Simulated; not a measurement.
Reaction (formal exchange of groups at the Si–C bond): `B[SiH2]C(F)Cl` + `C=CCCCl` → `B[SiH2]CCl` + `C=CCC(F)Cl`

Calculated with an electronic-structure code (gas phase, PBE0-D4/def2-TZVP geometries, no zero-point term in ΔE). CBS: MP2 limit from def2 TZ/QZ plus the TZ coupled-cluster correction, frozen cores. DFT in def2-TZVPP. B3LYP here is the variant with VWN-RPA as its local correlation; programs differ in this. One conformer a species, not always the lowest. Close contacts that the SMILES don't draw, and that count in the energies: Cl···B 2.22 Å in `B[SiH2]CCl`.

| level | ΔE (kJ/mol) | difference from CCSD(T)/CBS |
| --- | --- | --- |
| PBE-D4 | -34.4 | -11.2 |
| PBE0-D4 | -31.4 | -8.2 |
| ωB97X-V | -21.7 | 1.5 |
| ωB97M-V | -27.6 | -4.4 |
| B2PLYP | -18.0 | 5.2 |
| r2SCAN | -29.5 | -6.3 |
| PBE0 | -28.8 | -5.6 |
| B3LYP | -12.3 | 10.9 |
| HF/def2-TZVPP | 13.6 | 36.8 |
| MP2/def2-TZVPP | -29.9 | -6.7 |
| SCS-MP2/def2-TZVPP | -20.4 | 2.8 |
| CCSD/def2-TZVPP | -17.3 | 5.9 |
| CCSD(T)/def2-TZVPP | -24.1 | -0.9 |
| HF/def2-QZVPP | 14.3 | 37.5 |
| MP2/def2-QZVPP | -29.2 | -6.0 |
| HF/CBS(def2) | 14.4 | 37.6 |
| CCSD(T)/CBS | -23.2 | 0 |

Largest T1 diagnostic among the species: 0.012.

In def2-TZVPP, CCSD(T) changes the Hartree–Fock value by −37.7 kJ/mol (the triples alone add −6.8 kJ/mol) and MP2 changes it by −43.6 kJ/mol. The D4 term adds −5.4 kJ/mol with B3LYP and −2.6 kJ/mol with PBE0; it sums over pairs of atoms, weighted by their polarisabilities, and B3LYP, whose exchange is more repulsive, gets the larger term.

CCSD(T)/CBS has its own doubt, a few kJ/mol and more with outer-core shells, so smaller differences from it don't rank the levels.

Wall-clock times of runs on species here (10 to 12 atoms): PBE-D4/def2-TZVPP single point (4 runs), 2.5 to 3.6 s each; B97M-V/def2-TZVPP single point (3 runs), 9 to 15 s each; MP2/def2-QZVPP single point (4 runs), 20 to 38 s each; PBE0-D4/def2-TZVP vibrational analysis (3 runs), 2.8 to 4 min each. They ran on 2 to 4 threads of Arm Neoverse V1 or Arm Neoverse V2. The hosts were shared, so the times are rough. The program was a development build.
